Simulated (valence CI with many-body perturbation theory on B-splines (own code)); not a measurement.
# Level structure of Db⁷²⁺

Computed by valence CI with perturbative core correlation (CI+MBPT): five valence electrons over a frozen Dirac-Fock core [Ar] 3d10, radial functions for each j: 11 s, 11 p, 10 d, 8 f, 5 g, 2 h, with the one-electron correlation potential Σ1, the two-electron term Σ2, the three-electron term Σ3, Breit, model QED; selected CI, second order for the rest, scaled by the run's own slope (own B-spline code, finite nucleus).

The last digits are not significant, and no measured levels were compared; by estimate large intervals hold to a few tenths of a per cent, small ones and those within an open d or f shell to about a per cent. Among the levels kept, up to 2200 cm⁻¹ of a level comes from second order outside the variational space, and about a tenth of that is noise between levels of different J, which matters for small intervals.

Levels 136 to 180 of 189, with energies above the lowest level, (4s^2 4p1/2^2 4p3/2) J=3/2. "Leading %" is the weight of the configuration and term that name the level; weights of strongly mixed levels are sums over their largest components and can fall short. In the jj column 3d3/2^4 stands for four electrons in 3d with j = 3/2.

| No. | Configuration | Term | J | E (eV) | Leading % | Leading jj | Second component |
| --- | --- | --- | --- | --- | --- | --- | --- |
| 136 | 4s2 4p2 4d | 2D | 5/2 | 1704.8 | 73 | 4s^2 4p3/2^2 4d5/2 (99 %) | 18 % 4s2 4p2 4d 4D |
| 137 | 4s2 4p2 4d | 2P | 3/2 | 1716.0 | 44 | 4s^2 4p3/2^2 4d5/2 (96 %) | 24 % 4s2 4p2 4d 2D |
| 138 | 4s2 4p2 4d | 2D | 5/2 | 1722.2 | 50 | 4s^2 4p3/2^2 4d5/2 (95 %) | 21 % 4s2 4p2 4d 4P |
| 139 | 4s 4p3 4d | 6D° | 1/2 | 1727.2 | 48 | 4s 4p1/2 4p3/2^2 4d3/2 (99 %) | 20 % 4s 4p3 4d 4D° |
| 140 | 4s 4p3 4d | 6D° | 3/2 | 1727.9 | 34 | 4s 4p1/2 4p3/2^2 4d3/2 (87 %) | 23 % 4s 4p3 4d 4D° |
| 141 | 4s 4p3 4d | 4F° | 5/2 | 1730.1 | 36 | 4s 4p1/2 4p3/2^2 4d3/2 (97 %) | 26 % 4s 4p3 4d 6D° |
| 142 | 4s 4p3 4d | 4G° | 7/2 | 1739.5 | 37 | 4s 4p1/2 4p3/2^2 4d3/2 (98 %) | 20 % 4s 4p3 4d 4F° |
| 143 | 4s2 4p 4d 4f | 4H | 9/2 | 1742.1 | 32 | 4s^2 4p1/2 4d5/2 4f5/2 (98 %) | 21 % 4s2 4p 4d 4f 2H |
| 144 | 4s2 4p 4d 4f | 4G | 7/2 | 1742.9 | 27 | 4s^2 4p1/2 4d5/2 4f5/2 (98 %) | 20 % 4s2 4p 4d 4f 2G |
| 145 | 4s2 4p 4d 4f | 4F | 5/2 | 1744.6 | 31 | 4s^2 4p1/2 4d5/2 4f5/2 (97 %) | 14 % 4s2 4p 4d 4f 4G |
| 146 | 4s2 4p 4d 4f | 4D | 3/2 | 1748.6 | 31 | 4s^2 4p1/2 4d5/2 4f5/2 (97 %) | 30 % 4s2 4p 4d 4f 4F |
| 147 | 4s 4p3 4d | 2G° | 9/2 | 1750.8 | 46 | 4s 4p1/2 4p3/2^2 4d3/2 (97 %) | 40 % 4s 4p3 4d 4G° |
| 148 | 4s2 4p 4d 4f | 4D | 1/2 | 1752.5 | 73 | 4s^2 4p1/2 4d5/2 4f5/2 (98 %) | 20 % 4s2 4p 4d 4f 2P |
| 149 | 4s2 4p 4d 4f | 2I | 11/2 | 1752.9 | 38 | 4s^2 4p1/2 4d5/2 4f5/2 (94 %) | 19 % 4s2 4p 4d 4f 4I |
| 150 | 4s2 4p 4d 4f | 2F | 7/2 | 1753.9 | 29 | 4s^2 4p1/2 4d5/2 4f5/2 (96 %) | 17 % 4s2 4p 4d 4f 2G |
| 151 | 4s2 4p2 5s | 4P | 1/2 | 1754.6 | 45 | 4s^2 4p1/2^2 5s (99 %) | 32 % 4s2 4p2 5s 2S |
| 152 | 4s 4p3 4d | 4F° | 3/2 | 1755.9 | 56 | 4s 4p1/2 4p3/2^2 4d3/2 (96 %) | 21 % 4s 4p3 4d 2D° |
| 153 | 4s2 4p 4d 4f | 2D | 5/2 | 1756.7 | 27 | 4s^2 4p1/2 4d5/2 4f5/2 (95 %) | 18 % 4s2 4p 4d 4f 2F |
| 154 | 4s2 4p 4d 4f | 2G | 9/2 | 1761.7 | 39 | 4s^2 4p1/2 4d5/2 4f5/2 (90 %) | 13 % 4s2 4p 4d 4f 4G |
| 155 | 4s2 4p 4d 4f | 4D | 3/2 | 1761.9 | 26 | 4s^2 4p1/2 4d5/2 4f5/2 (97 %) | 20 % 4s2 4p 4d 4f 2D |
| 156 | 4s 4p3 4d | 4D° | 5/2 | 1764.8 | 26 | 4s 4p1/2 4p3/2^2 4d3/2 (96 %) | 23 % 4s 4p3 4d 4P° |
| 157 | 4s2 4p 4d 4f | 4P | 1/2 | 1765.7 | 40 | 4s^2 4p1/2 4d5/2 4f5/2 (98 %) | 22 % 4s2 4p 4d 4f 2S |
| 158 | 4s 4p3 4d | 2F° | 7/2 | 1766.0 | 30 | 4s 4p1/2 4p3/2^2 4d3/2 (93 %) | 20 % 4s 4p3 4d 4D° |
| 159 | 4s 4p3 4d | 4D° | 1/2 | 1767.6 | 65 | 4s 4p1/2 4p3/2^2 4d3/2 (93 %) | 8 % 4s 4p3 4d 2S° |
| 160 | 4s 4p3 4d | 4P° | 3/2 | 1768.4 | 30 | 4s 4p1/2 4p3/2^2 4d3/2 (95 %) | 22 % 4s 4p3 4d 4S° |
| 161 | 4s 4p3 4d | 2D° | 3/2 | 1773.1 | 26 | 4s 4p1/2 4p3/2^2 4d3/2 (97 %) | 23 % 4s 4p3 4d 4D° |
| 162 | 4s 4p3 4d | 2F° | 5/2 | 1774.3 | 30 | 4s 4p1/2 4p3/2^2 4d3/2 (97 %) | 19 % 4s 4p3 4d 2D° |
| 163 | 4s 4p3 4d | 2G° | 7/2 | 1774.7 | 54 | 4s 4p1/2 4p3/2^2 4d3/2 (92 %) | 11 % 4s 4p3 4d 4D° |
| 164 | 4s 4p3 4d | 2F° | 5/2 | 1776.1 | 32 | 4s 4p1/2 4p3/2^2 4d3/2 (97 %) | 22 % 4s 4p3 4d 2D° |
| 165 | 4s2 4p 4d 4f | 4G | 11/2 | 1776.3 | 57 | 4s^2 4p1/2 4d5/2 4f7/2 (99 %) | 16 % 4s2 4p 4d 4f 4H |
| 166 | 4s2 4p 4d 4f | 4D | 7/2 | 1779.1 | 36 | 4s^2 4p1/2 4d5/2 4f7/2 (98 %) | 10 % 4s2 4p 4d 4f 4F |
| 167 | 4s2 4p 4d 4f | 2I | 13/2 | 1780.8 | 41 | 4s^2 4p1/2 4d5/2 4f7/2 (100 %) | 30 % 4s2 4p 4d 4f 4I |
| 168 | 4s2 4p 4d 4f | 2G | 9/2 | 1781.8 | 35 | 4s^2 4p1/2 4d5/2 4f7/2 (99 %) | 20 % 4s2 4p 4d 4f 4G |
| 169 | 4s 4p2 4d 4f | 4H° | 7/2 | 1787.4 | 38 | 4s 4p1/2^2 4d3/2 4f5/2 (93 %) | 24 % 4s 4p2 4d 4f 6I° |
| 170 | 4s2 4p 4d 4f | 2P | 3/2 | 1791.2 | 29 | 4s^2 4p1/2 4d5/2 4f7/2 (97 %) | 14 % 4s2 4p 4d 4f 4P |
| 171 | 4s2 4p 4d 4f | 2F | 5/2 | 1792.1 | 37 | 4s^2 4p1/2 4d5/2 4f7/2 (97 %) | 11 % 4s2 4p 4d 4f 2D |
| 172 | 4s 4p3 4d | 2P° | 1/2 | 1793.4 | 45 | 4s 4p1/2 4p3/2^2 4d3/2 (97 %) | 33 % 4s 4p3 4d 4D° |
| 173 | 4s 4p2 4d 4f | 4F° | 3/2 | 1794.0 | 11 | 4s 4p1/2^2 4d3/2 4f5/2 (55 %) | 7 % 4s 4p2 4d 4f 6G° |
| 174 | 4s 4p3 4d | 2P° | 3/2 | 1795.9 | 19 | 4s 4p1/2 4p3/2^2 4d3/2 (63 %) | 16 % 4s 4p3 4d 4D° |
| 175 | 4s 4p2 4d 4f | 4H° | 9/2 | 1796.1 | 23 | 4s 4p1/2^2 4d3/2 4f5/2 (97 %) | 11 % 4s 4p2 4d 4f 4I° |
| 176 | 4s 4p3 4d | 2F° | 5/2 | 1796.8 | 27 | 4s 4p1/2 4p3/2^2 4d3/2 (86 %) | 16 % 4s 4p3 4d 2D° |
| 177 | 4s 4p2 4d 4f | 4F° | 5/2 | 1798.9 | 20 | 4s 4p1/2^2 4d3/2 4f5/2 (96 %) | 9 % 4s 4p2 4d 4f 2D° |
| 178 | 4s2 4p 4d 4f | 2G | 7/2 | 1799.3 | 36 | 4s^2 4p1/2 4d5/2 4f7/2 (99 %) | 15 % 4s2 4p 4d 4f 2F |
| 179 | 4s2 4p 4d 4f | 4F | 9/2 | 1799.5 | 36 | 4s^2 4p1/2 4d5/2 4f7/2 (93 %) | 25 % 4s2 4p 4d 4f 2G |
| 180 | 4s2 4p 4d 4f | 2D | 5/2 | 1799.5 | 33 | 4s^2 4p1/2 4d5/2 4f7/2 (97 %) | 12 % 4s2 4p 4d 4f 4P |

Where two levels of one J and parity lie close, their mixing, g and order are uncertain.

The run behind this needed 5.2 min of wall time on one thread of Intel Xeon Platinum 8488C (Sapphire Rapids). The host was shared with other jobs, which can slow a run.
